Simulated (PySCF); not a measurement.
**From orbital energies to excitation energies**

C₅H₉PS.
SMILES: `CC[P@@]1(=S)C=C1C`

Method: PySCF 2.14.0, density-fitted response routines, TDDFT wB97X-D/def2-SVPD, vertical, gas phase, core orbitals frozen in the response. Isolated species at its GFN2-xTB geometry (one conformer only). Torsions of this conformer, `[CH3:1][CH2:2][P@@:3]1(=[S:4])[CH:5]=[C:6]1[CH3:7]`: C1–C2–P3–S4 55°.

Orbital energies (eV): HOMO-3 -11.04, HOMO-2 -9.97, HOMO-1 -8.32, HOMO -8.03, LUMO 1.21, LUMO+1 1.84, LUMO+2 1.97.

Computed singlets:

| state | E (eV) | f |
| --- | --- | --- |
| S1 | 4.81 | 0.0056 |
| S2 | 5.36 | 0.0017 |
| S3 | 5.41 | 0.0083 |
| S4 | 5.62 | 0.0030 |
| S5 | 5.71 | 0.043 |
| S6 | 5.90 | 0.150 |
| S7 | 6.43 | 0.031 |
| S8 | 6.77 | 0.029 |

Question: Assign a leading configuration to S1 and S4 and set E beside the orbital difference Δε.

Answer: 

```csv
state,leading configuration,weight,Δε (eV),E (eV),E − Δε (eV),f,other configurations
S1,HOMO→LUMO,0.92,9.24,4.81,-4.43,0.0056,–
S4,HOMO-1→LUMO+2,0.67,10.29,5.62,-4.67,0.0030,H-1→L (20%)
```

E − Δε runs from -4.67 to -4.43 eV. Among themselves, these states come in the order of their orbital differences.

H and L stand for HOMO and LUMO. The other states: S2 5.36 eV, f 0.0017, H-1→L (48%), H→L+3 (18%), H→L+1 (16%); S3 5.41 eV, f 0.0083, H-1→L (29%), H→L+3 (23%), H→L+1 (22%); S5 5.71 eV, f 0.043, H-1→L+3 (32%), H-1→L+1 (28%), H→L+2 (25%); S6 5.90 eV, f 0.150, H→L+2 (46%), H-1→L+1 (18%), H-1→L+3 (15%); S7 6.43 eV, f 0.031, H→L+1 (35%), H→L+3 (29%), H→L+8 (15%); S8 6.77 eV, f 0.029, H-2→L (24%), H-1→L+1 (21%), H-1→L+3 (17%).

Question: Which computed triplets share their leading configuration (75% or more) with a singlet, and how far apart are the partners?

Answer: 

| configuration | triplet | E(T) (eV) | singlet | E(S) (eV) | E(S) − E(T) (eV) |
| --- | --- | --- | --- | --- | --- |
| HOMO→LUMO | T1 | 4.43 | S1 | 4.81 | +0.38 |

The 3 triplets are Tamm–Dancoff values, the singlets full response.

Summed over the main configurations (up to three a state, each over 8%) of all 8 singlets, the electron leaves HOMO with weight 3.21, HOMO-1 with weight 2.94 and HOMO-2 with weight 0.24.

Time: 1.9 min wall (with the writing of density and orbital grids); peak memory 0.94 GiB. Hardware: AMD EPYC, one thread, shared host with 64 logical CPUs at a one-minute load of 60.
